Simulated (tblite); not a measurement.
Parent: `[CH3:1][CH2:2][NH:3][SiH2:4][SH:5]` with C1–C2–N3–Si4 -145°, C2–N3–Si4–S5 176°, N3–Si4–S5–H -58°, C2H9NSSi.

The geometries are computed with GFN2-xTB (gas phase). One conformer each, not checked by frequencies here.

| coordinate of the parent | value |
| --- | --- |
| C1–C2 | 1.524 Å |
| C2–N3 | 1.445 Å |
| N3–Si4 | 1.707 Å |
| Si4–S5 | 2.149 Å |
| C1–C2–N3 | 111.1° |
| C2–N3–Si4 | 123.8° |
| N3–Si4–S5 | 106.0° |

Question: How does the shared frame change in `[H]/[N:4]=[CH:3]/[C@H:2]([CH3:1])[NH:5][SiH2:6][SH:7]` with C1–C2–C3–N4 119°, C1–C2–N5–Si6 150°, C2–N5–Si6–S7 -51°, N5–Si6–S7–H -55°, C3H10N2SSi? Atoms pair as C1 = C1, C2 = C2, N3 = N5, Si4 = Si6, S5 = S7 (parent first).

Answer: 
```csv
parent,relative,value in the relative,change
C1–C2,C1–C2,1.534 Å,+0.010
C2–N3,C2–N5,1.445 Å,0.000
N3–Si4,N5–Si6,1.716 Å,+0.009
Si4–S5,Si6–S7,2.158 Å,+0.009
C1–C2–N3,C1–C2–N5,110.4°,-0.7
C2–N3–Si4,C2–N5–Si6,123.3°,-0.5
N3–Si4–S5,N5–Si6–S7,105.1°,-0.9
```

Of the parent's bonds, C1–C2, N3–Si4 and Si4–S5 change most and about equally (+0.009 to +0.010 Å). Bonds of the relative outside the shared frame: C2–C3 1.502, C3=N4 1.253 Å. Point group C1 → C1.

Of two timed runs behind this (GFN2-xTB geometry optimisation; inputs of 14 to 17 atoms), the shorter needed 0.86 s of wall time and the longer 1.3 s, on one thread of Arm Neoverse N1. The hosts were shared with other jobs.
